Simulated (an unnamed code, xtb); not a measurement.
One start relaxed at several levels (xtb for GFN2-xTB, else the unnamed code in def2-TZVP; the unnamed code runs restricted): C2H8OSi, drawn as C[SiH2]CO.

```xyz
12

C      0.4242     0.2308    -1.3296
Si    -0.6452    -0.5395     0.0003
C      0.1883    -0.3548     1.6604
O      0.6247     1.5903    -1.0619
H     -0.0542     0.0910    -2.3244
H      1.4064    -0.2849    -1.3360
H     -0.8362    -1.9672    -0.2937
H     -1.9514     0.1347     0.0303
H      0.3283     0.7222     1.8862
H      1.1761    -0.8593     1.6359
H     -0.4447    -0.8182     2.4447
H     -0.2163     2.0548    -1.3124
```
Charge 0, spin multiplicity 1.

Bonds are judged by distance (1.2 times the sum of covalent radii, 1.32 for bridging hydrogen, 1.5 where pieces are held stiffly; atoms across a flat four-ring of two O, N, S or halogen bridges, and doubly bridged s-block atoms, are not joined).

```csv
level,first stationary point,lowering from it (kcal/mol),final structure,point group,C–O bonds (Å),C–Si bonds (Å),C–H bonds (Å),lowest mode (cm⁻¹),"rough cost (core-s, shared machine)"
GFN2-xTB,minimum,0.0,same bonds,C1,1.424,1.894 to 1.915,1.086 to 1.098,76,-
PBE,minimum,0.0,same bonds,C1,1.444,1.880 to 1.906,1.099 to 1.107,90,400
PBE0,minimum,0.0,same bonds,C1,1.426,1.868 to 1.894,1.092 to 1.099,92,600
```

GFN2-xTB: Another start of this set ends 43.8 kcal/mol lower at this level (CC[SiH2]O; C1).
PBE: Another start of this set ends 46.6 kcal/mol lower at this level (C[SiH](C)O; Cs).
PBE0: Another start of this set ends 48.4 kcal/mol lower at this level (C[SiH](C)O; Cs).
